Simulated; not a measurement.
A set of 12 reactions (germylene extrusion), with CCSD(T)/CBS values in kJ/mol:

```json
{"reaction": "`[CH3][Ge]([OH])([OH])[F]` → `OF` + `[CH3][Ge][OH]`", "ΔE": "661.0"}
{"reaction": "`[CH3][Ge]([OH])([OH])[F]` → CH₃OH + `[OH][Ge][F]`", "ΔE": "187.8"}
{"reaction": "`[CH3][GeH]([F])[F]` → `CF` + `[F][GeH]`", "ΔE": "288.5"}
{"reaction": "`O[SiH2][GeH2][OH]` → `[OH][GeH]` + `O[SiH3]`", "ΔE": "102.8"}
{"reaction": "`[F][Ge]([F])([Cl])[Br]` → `FBr` + `[F][Ge][Cl]`", "ΔE": "414.2"}
{"reaction": "`S/C=[N]/[GeH2][Cl]` → `[Cl][GeH]` + `N=CS`", "ΔE": "126.2"}
{"reaction": "`[OH][GeH2][SiH](O)F` → `[GeH2]` + `O[SiH](O)F`", "ΔE": "64.0"}
{"reaction": "`O[SiH2][GeH2][OH]` → `[GeH2]` + `O[SiH2]O`", "ΔE": "78.5"}
{"reaction": "`C[O][GeH3]` → `C[O][GeH]` + H₂", "ΔE": "112.9"}
{"reaction": "`[F][Ge]([F])([Cl])[Br]` → `ClBr` + `[F][Ge][F]`", "ΔE": "300.8"}
{"reaction": "`C[O][GeH]([CH3])[SeH]` → `C[O][GeH]` + `C[SeH]`", "ΔE": "213.4"}
{"reaction": "`C[C](=N)[GeH3]` → `[GeH2]` + `CC=N`", "ΔE": "152.9"}
```

Calculated with an electronic-structure code (gas phase, PBE0-D4/def2-TZVP geometries, no zero-point term in ΔE). CCSD(T)/CBS adds triple-zeta CCSD(T) − MP2 to the extrapolated MP2 energy (def2 sets, frozen cores). This one scheme is used for every species. Functionals use def2-TZVPP. B3LYP here is the variant with VWN-RPA as its local correlation; programs differ in this. For Br, Ge, Se outer-core shells are correlated without core-valence functions, which leaves a few kJ/mol of doubt a bond. Scalar relativity is left out up to krypton. Each species was taken in one conformer, which may not be the lowest.

**Question.** Give the mean, mean absolute and largest difference (level minus CCSD(T)/CBS, kJ/mol) for: PBE-D4, r2SCAN-D4, ωB97X-V, B2PLYP, PBE, r2SCAN, B3LYP, HF/def2-TZVPP, SCS-MP2/def2-TZVPP, CCSD/def2-TZVPP, CCSD(T)/def2-TZVPP, SCS-MP2/def2-QZVPP, HF/CBS(def2), CCSD/CBS(def2). (Estimate.)

**Answer.** The program gave:
```json
{"level": "PBE-D4", "mean": "-15.1", "mean absolute": "20.1", "largest": "-56.3"}
{"level": "r2SCAN-D4", "mean": "9.4", "mean absolute": "10.4", "largest": "18.2"}
{"level": "ωB97X-V", "mean": "4.4", "mean absolute": "5.6", "largest": "11.2"}
{"level": "B2PLYP", "mean": "-11.4", "mean absolute": "11.4", "largest": "-17.8"}
{"level": "PBE", "mean": "-22.9", "mean absolute": "25.3", "largest": "-62.5"}
{"level": "r2SCAN", "mean": "7.3", "mean absolute": "8.6", "largest": "16.0"}
{"level": "B3LYP", "mean": "-34.9", "mean absolute": "34.9", "largest": "-49.4"}
{"level": "HF/def2-TZVPP", "mean": "-7.8", "mean absolute": "24.0", "largest": "-40.3"}
{"level": "SCS-MP2/def2-TZVPP", "mean": "11.0", "mean absolute": "11.0", "largest": "24.7"}
{"level": "CCSD/def2-TZVPP", "mean": "6.9", "mean absolute": "8.6", "largest": "21.9"}
{"level": "CCSD(T)/def2-TZVPP", "mean": "8.8", "mean absolute": "8.8", "largest": "21.7"}
{"level": "SCS-MP2/def2-QZVPP", "mean": "6.9", "mean absolute": "7.3", "largest": "21.3"}
{"level": "HF/CBS(def2)", "mean": "-9.6", "mean absolute": "24.3", "largest": "-41.7"}
{"level": "CCSD/CBS(def2)", "mean": "-1.9", "mean absolute": "3.9", "largest": "-7.4"}
```

The largest T1 diagnostic in the set is 0.016, for `C[O][GeH]` (customary mark 0.02).

CCSD(T)/CBS is a level of theory with its own doubt, and the functionals carry their triple-zeta basis error, so these figures describe this set and don't rank the functionals.

Wall times of runs on species here (2 to 13 atoms): PBE0-D4/def2-TZVPP single point (30 runs), 0.05 to 15 s each on 2 to 4 threads, plus one NVIDIA H100 GPU for one of the runs; r2SCAN-D4/def2-TZVPP single point (30 runs), 0.2 to 13 s each on 2 to 4 threads, plus one NVIDIA H100 GPU for one of the runs; wB97X-V/def2-TZVPP single point (30 runs), 0.15 to 14 s each on 2 to 4 threads, plus one NVIDIA H100 GPU for one of the runs; CCSD(T)/def2-QZVPP single point (14 runs), 0.15 to 87 s each on 2 to 4 threads, plus one NVIDIA H100 GPU for 6 of the runs; PBE0-D4/def2-TZVP relaxation (30 runs), 0.15 to 67 s each on 2 to 4 threads, plus one NVIDIA H100 GPU for one of the runs; PBE0-D4/def2-TZVP vibrational analysis (27 runs), 0.15 s to 2.5 min each on 2 to 4 threads. They ran on various AMD EPYC, Arm Neoverse and Intel Xeon processors (where recorded). Some hosts and some GPUs were shared, so the times are rough. The program was a development build.
